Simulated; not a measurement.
```yaml
crystal:
  periodic: [false, false, false]
  atoms:
    - {symbol: C, position_ang: [-0.544169, 0.762923, -0.832952]}
    - {symbol: Ge, position_ang: [-0.266240, 0.008328, 0.248881]}
    - {symbol: C, position_ang: [0.879121, 0.515804, 0.802291]}
    - {symbol: C, position_ang: [-0.062107, -1.105645, -0.136511]}
    - {symbol: H, position_ang: [-1.093466, 0.420470, -0.983131]}
    - {symbol: H, position_ang: [-0.757315, 1.275784, -0.537971]}
    - {symbol: H, position_ang: [-0.083947, 0.752394, -1.362625]}
    - {symbol: H, position_ang: [-1.058587, 0.032215, 0.986966]}
    - {symbol: H, position_ang: [1.240900, 0.430839, 0.291708]}
    - {symbol: H, position_ang: [1.091561, 0.089164, 1.208208]}
    - {symbol: H, position_ang: [0.773978, 1.061454, 0.879998]}
    - {symbol: H, position_ang: [-0.597867, -1.358276, -0.378239]}
    - {symbol: H, position_ang: [0.423961, -1.326165, -0.564787]}
    - {symbol: H, position_ang: [0.140182, -1.720800, 0.460907]}
basis:
  gaussian: {orbitals: def2-TZVPP}
hamiltonian: {xc: {name: wB97X-V}, pseudopotentials: {relativity: none}}
```

```sh
$ dft run in.yaml --threads 4 --pin off --events-out ev --progress --plain --max-ram 10444MiB
```

Output, abridged:

```
Functional definition: wB97X-V
1519 factors; their error is unknown
369 factors; integrals over basis functions are off by at most 1.8e-6 eV
mean field evaluation 1: about -59636.3212 eV, gradient 1.4e2 eV
mean field evaluation 2: about -59652.3233 eV, gradient 9.5e1 eV
mean field evaluation 4: about -59667.1846 eV, gradient 8.1e0 eV
mean field evaluation 8: about -59667.2292 eV, gradient 4.4e-2 eV
mean field evaluation 16: about -59667.4007 eV, gradient 2.3e-5 eV
mean field -59667.40066469 eV, -2192.7365304107 hartree, gradient 2.3e-5 eV, S^2 0.000000; 0 other end points of the search recorded, 0 dependent functions left out
reference -59667.40066285 eV, -2192.7365303428 hartree; 30, 30 occupied and 251, 251 virtual orbitals, 1519 factors
Total energy: -59667.40066285 eV, -2192.7365303428 hartree
```

(1) What is wrong with this run?

Results:

(1) The geometry is squeezed to about two thirds of its size. Self-consistency was reached. The result belongs to that input, not to the molecule as meant.
